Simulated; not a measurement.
cis-Ru(SiMe3)2(CO)4 (C₁₀H₁₈O₄RuSi₂). Charge 0, multiplicity 1. Geometry PBE-D4/def2-SVP.

Cartesian coordinates in Å:
```
C 1.7851 -0.4744 2.3321
C 1.5387 -3.1388 0.8350
C 2.3659 -0.6451 -0.6867
C -3.1856 -0.5318 -0.2422
C -0.2331 1.4313 -2.5699
C -2.4279 2.5552 -0.7559
C 0.4450 2.5143 0.2335
C -1.6287 -2.5762 1.0878
C -1.2793 0.2134 1.8269
C -0.7343 -1.5107 -1.4712
O -4.2925 -0.3576 -0.5356
O -1.8203 -3.5914 1.6116
O -1.2271 0.8816 2.7748
O -0.3391 -1.8938 -2.4936
Ru -1.3428 -0.8655 0.2356
Si 1.2233 -1.2683 0.7002
Si -0.8314 1.5220 -0.7691
H 2.8597 -0.7071 2.4911
H 1.2182 -0.8768 3.1957
H 1.6696 0.6271 2.3316
H 1.0069 -3.5937 1.6944
H 1.2223 -3.6730 -0.0841
H 2.6261 -3.3194 0.9747
H 2.1561 -1.1518 -1.6497
H 2.2974 0.4473 -0.8512
H 3.4147 -0.8784 -0.4040
H -0.0640 2.4651 -2.9400
H -0.9898 0.9551 -3.2253
H 0.7148 0.8695 -2.6783
H -3.2113 2.1233 -1.4103
H -2.8486 2.6461 0.2663
H -2.2056 3.5797 -1.1240
H 0.0889 2.7144 1.2637
H 1.4303 2.0143 0.3034
H 0.5982 3.4942 -0.2674
```

In the def2 sets Ru takes a core potential; there is no spin–orbit coupling. Single mean-field runs in def2-TZVP are fitted with def2-universal-jkfit.

(1) Estimate the orbital energies around the gap (eV) with PBE-D4/def2-TZVP, r2SCAN-D4/def2-TZVP, r2SCANh-D4/def2-TZVP, PBE0-D4/def2-SVP, PBE0-D4/def2-TZVP.

Results:

(1) 
```csv
orbital,PBE-D4/def2-TZVP,r2SCAN-D4/def2-TZVP,r2SCANh-D4/def2-TZVP,PBE0-D4/def2-SVP,PBE0-D4/def2-TZVP
HOMO−5,-7.29,-7.59,-8.06,-8.53,-8.57
HOMO−4,-7.15,-7.43,-7.90,-8.36,-8.40
HOMO−3,-7.08,-7.34,-7.79,-8.24,-8.28
HOMO−2,-6.91,-7.17,-7.64,-8.10,-8.15
HOMO−1,-6.25,-6.47,-6.84,-7.16,-7.23
HOMO,-6.16,-6.38,-6.74,-7.05,-7.12
LUMO,-2.07,-1.90,-1.53,-0.95,-1.07
LUMO+1,-2.01,-1.84,-1.46,-0.88,-0.98
LUMO+2,-1.95,-1.78,-1.42,-0.87,-0.98
LUMO+3,-1.78,-1.59,-1.21,-0.65,-0.76
LUMO+4,-1.76,-1.56,-1.16,-0.57,-0.68
LUMO+5,-1.34,-1.16,-0.78,-0.25,-0.32
```

Wall time of the runs with 35 atoms in the input: PBE0-D4/def2-SVP single point, 4.1 s; PBE-D4/def2-TZVP single point, 5.5 s; r2SCAN-D4/def2-TZVP single point, 5.5 s; PBE0-D4/def2-TZVP single point, 6 s; r2SCANh-D4/def2-TZVP single point, 6 s. They ran on one NVIDIA H100 GPU, with 2 threads of AMD EPYC 7R13. Launch command: `dft run in.yaml --threads 2 --pin off --events-out ev --progress --plain --max-ram 22528MiB --backend cuda --devices 0, --max-vram 18GiB`. This isn't a like-for-like benchmark. The hosts and some GPUs were shared, and the program was a development build.
